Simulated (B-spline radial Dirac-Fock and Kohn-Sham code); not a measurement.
# Lr⁶⁺: input and output of one calculation

ΔSCF core binding energies without Breit or QED terms, calculated with a radial atomic solver. Keys: rel is the Hamiltonian (dirac, or spin-free x2c and nr, where L3 and M5 stand for the whole 2p and 3d shells), method is hf or an exchange,correlation pair (spin-unpolarised, also for the hole states), nuc the nuclear model, radius_factor scales its radius, rmax is the box in bohr, h the logarithmic mesh step, order the B-spline order, points the quadrature points per cell, c_factor scales the speed of light, and damp, ndamp, maxit and tol steer the iteration. The run stops when the commutator error falls below 10·tol·max(1, Z/10), or the numerical noise floor, and the energy has settled to about 1e-8 Ha; the virial ratio is −V/T.

Input (task.json):

```json
{"items": [{"Z": 103, "q": 6, "cfg": [[1, 0, 2], [2, 0, 2], [2, 1, 6], [3, 0, 2], [3, 1, 6], [3, 2, 10], [4, 0, 2], [4, 1, 6], [4, 2, 10], [4, 3, 14], [5, 0, 2], [5, 1, 6], [5, 2, 10], [5, 3, 11], [6, 0, 2], [6, 1, 6]], "A": 266, "rrms": 5.9465, "do": "settings", "holes": ["K", "L3", "M5"],
  "settings": [{"rel": "nr", "method": "hf", "nuc": "fermi", "radius_factor": 1.0, "rmax": 45.0, "h": 0.3, "order": 8, "points": 10, "c_factor": 1.0, "maxit": 60, "damp": 0.5, "ndamp": 3, "tol": 1e-08}]}]}
```

Command: `python xray2_run.py task.json out`

Ground-state iterations:

```
iter   energy (Ha)        error
   1   -33494.98600949  4.75e+00
   2   -33525.73767223  1.33e+00
   3   -33547.21433976  3.42e-01
   4   -33548.43013582  1.26e-01
   5   -33548.51982885  3.58e-02
   6   -33548.53316253  1.25e-02
   7   -33548.53517156  2.03e-03
   8   -33548.53521162  4.54e-04
   9   -33548.53521394  2.28e-05
  10   -33548.53521395  3.41e-07
```

The ground state converged in 10 iterations, with total energy -33548.53521 Ha, virial ratio 2.00000 and highest orbital energy -104.85 eV. ΔSCF binding energies: K (1s) 127779.4 eV, L3 (2p3/2) 22215.9 eV, M5 (3d5/2) 5139.4 eV.
